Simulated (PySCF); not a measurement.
C$_{3}$H$_{12}$AsIn, charge +1, doublet, at a GFN2-xTB geometry (such geometries of metal compounds can be far from the true shape) (a state made from the parent by changing its charge; the spin is typed, not shown lowest) (all electrons, no relativity); BLYP/STO-3G (PySCF).

Input for PySCF:
```python
from pyscf import gto, scf, dft

mol = gto.M(
    atom='''
In   -0.01769784    0.36759363    0.89775129
C     2.18799080    1.16977293    0.70122461
H     2.76210586    0.42379118    1.23999753
H     2.22758861    2.15105131    1.16173724
H     2.39608785    1.18612194   -0.36408780
C    -0.98582131   -1.25084585    2.09430197
H    -1.95685272   -1.46855813    1.64932627
H    -1.10815503   -0.91613224    3.12349966
H    -0.34276915   -2.13023535    2.05762486
C    -0.68393802    2.39536661   -0.09689251
H    -0.51177652    3.17973777    0.63233389
H    -1.73740560    2.22377920   -0.29208272
H    -0.09121499    2.51145826   -0.99882864
As   -0.10355377   -1.05252541   -1.83875029
H     0.55474527   -2.35296501   -2.13200987
H     0.36386285   -0.46921095   -3.12825232
H    -1.38113689   -1.50334922   -2.45211569
''',
    basis='sto-3g',
    charge=1,
    spin=1,
    verbose=4,
)

mf = dft.UKS(mol)
mf.xc = 'blyp'
mf.kernel()
```

Q: Write the output that PySCF gives for this input, abridged.

A: 
```
PySCF version 2.14.0

[INPUT] verbose = 4
[INPUT] num. atoms = 17
[INPUT] num. electrons = 111
[INPUT] charge = 1
[INPUT] spin (= nelec alpha-beta = 2S) = 1
[INPUT] symmetry False subgroup None
[INPUT] Mole.unit = angstrom
[INPUT] Symbol           X                Y                Z      unit          X                Y                Z       unit  Magmom
[INPUT]  1 In    -0.017697840000   0.367593630000   0.897751290000 AA   -0.033444070596   0.694651285835   1.696504066075 Bohr   0.0
[INPUT]  2 C      2.187990800000   1.169772930000   0.701224610000 AA    4.134703375068   2.210550465630   1.325122464705 Bohr   0.0
[INPUT]  3 H      2.762105860000   0.423791180000   1.239997530000 AA    5.219623602456   0.800849264206   2.343255726837 Bohr   0.0
[INPUT]  4 H      2.227588610000   2.151051310000   1.161737240000 AA    4.209532391101   4.064897855787   2.195365212308 Bohr   0.0
[INPUT]  5 H      2.396087850000   1.186121940000  -0.364087800000 AA    4.527949806898   2.241445616938  -0.688026227295 Bohr   0.0
[INPUT]  6 C     -0.985821310000  -1.250845850000   2.094301970000 AA   -1.862932283660  -2.363756080549   3.957657145437 Bohr   0.0
[INPUT]  7 H     -1.956852720000  -1.468558130000   1.649326270000 AA   -3.697915706910  -2.775172663703   3.116774940350 Bohr   0.0
[INPUT]  8 H     -1.108155030000  -0.916132240000   3.123499660000 AA   -2.094109510259  -1.731239027484   5.902558907572 Bohr   0.0
[INPUT]  9 H     -0.342769150000  -2.130235350000   2.057624860000 AA   -0.647739817450  -4.025561392367   3.888347452497 Bohr   0.0
[INPUT] 10 C     -0.683938020000   2.395366610000  -0.096892510000 AA   -1.292455543977   4.526586860828  -0.183100307422 Bohr   0.0
[INPUT] 11 H     -0.511776520000   3.179737770000   0.632333890000 AA   -0.967117459783   6.008833533235   1.194937871381 Bohr   0.0
[INPUT] 12 H     -1.737405600000   2.223779200000  -0.292082720000 AA   -3.283220751286   4.202333649504  -0.551956346518 Bohr   0.0
[INPUT] 13 H     -0.091214990000   2.511458260000  -0.998828640000 AA   -0.172371349555   4.745968284677  -1.887512574972 Bohr   0.0
[INPUT] 14 As    -0.103553770000  -1.052525410000  -1.838750290000 AA   -0.195688264466  -1.988984764046  -3.474734459565 Bohr   0.0
[INPUT] 15 H      0.554745270000  -2.352965010000  -2.132009870000 AA    1.048316629198  -4.446459449584  -4.028914749170 Bohr   0.0
[INPUT] 16 H      0.363862850000  -0.469210950000  -3.128252320000 AA    0.687601133404  -0.886680190147  -5.911540133335 Bohr   0.0
[INPUT] 17 H     -1.381136890000  -1.503349220000  -2.452115690000 AA   -2.609970462634  -2.840918295379  -4.633827079849 Bohr   0.0

nuclear repulsion = 801.837642636883
number of shells = 40
number of NR pGTOs = 216
number of NR cGTOs = 72
basis = sto-3g
ecp = {}

******** <class 'pyscf.dft.uks.UKS'> ********
method = UKS
initial guess = minao
damping factor = 0
level_shift factor = 0
DIIS = <class 'pyscf.scf.diis.CDIIS'>
diis_start_cycle = 1
diis_space = 8
diis_damp = 0
SCF conv_tol = 1e-09
SCF conv_tol_grad = None
SCF max_cycles = 50
direct_scf = True
direct_scf_tol = 1e-13
number electrons alpha = 56  beta = 55
XC library pyscf.dft.libxc version 7.1.2
    S. Lehtola, C. Steigemann, M. J. T. Oliveira, and M. A. L. Marques,  SoftwareX 7, 1–5 (2018)
XC functionals = blyp
    A. D. Becke,  Phys. Rev. A 38, 3098 (1988)
    C. Lee, W. Yang, and R. G. Parr,  Phys. Rev. B 37, 785 (1988)
    B. Miehlich, A. Savin, H. Stoll, and H. Preuss,  Chem. Phys. Lett. 157, 200 (1989)
radial grids:
    Treutler-Ahlrichs [JCP 102, 346 (1995); DOI:10.1063/1.469408] (M4) radial grids

becke partition: Becke, JCP 88, 2547 (1988); DOI:10.1063/1.454033
pruning grids: <function nwchem_prune>
grids dens level: 3
symmetrized grids: False
atomic radii adjust function: <function treutler_atomic_radii_adjust>
small_rho_cutoff = 0
Set gradient conv threshold to 3.16228e-05
tot grids = 202352
init E= -7997.37039789612

cycle= 1 E= -8014.74203359832  delta_E= -17.4  |g|= 0.533  |ddm|= 3.18
cycle= 2 E= -8014.24898274459  delta_E= 0.493  |g|= 0.852  |ddm|= 2.49
cycle= 3 E= -8014.96030457261  delta_E= -0.711  |g|= 0.268  |ddm|=  1.9
cycle= 4 E= -8015.02113223019  delta_E= -0.0608  |g|= 0.0505  |ddm|= 0.546
cycle= 5 E= -8015.02215961576  delta_E= -0.00103  |g|= 0.0341  |ddm|= 0.144
cycle= 6 E= -8015.02270707087  delta_E= -0.000547  |g|= 0.0229  |ddm|= 0.114
cycle= 7 E= -8015.02317916996  delta_E= -0.000472  |g|= 0.00508  |ddm|= 0.0547
cycle= 8 E= -8015.0232027991  delta_E= -2.36e-05  |g|= 0.00138  |ddm|= 0.0109
cycle= 9 E= -8015.02320437585  delta_E= -1.58e-06  |g|= 0.000412  |ddm|= 0.00316
cycle= 10 E= -8015.02320456789  delta_E= -1.92e-07  |g|= 7.2e-05  |ddm|= 0.00107
cycle= 11 E= -8015.02320457311  delta_E= -5.22e-09  |g|= 4.1e-05  |ddm|= 0.000288
cycle= 12 E= -8015.02320457516  delta_E= -2.05e-09  |g|= 4.73e-06  |ddm|= 0.000116
cycle= 13 E= -8015.02320457519  delta_E= -2.73e-11  |g|= 9.94e-07  |ddm|= 1.24e-05
Extra cycle  E= -8015.02320457519  delta_E= -3.64e-12  |g|= 1.36e-06  |ddm|= 4.61e-06
converged SCF energy = -8015.02320457519  <S^2> = 0.75408329  2S+1 = 2.0040791
```
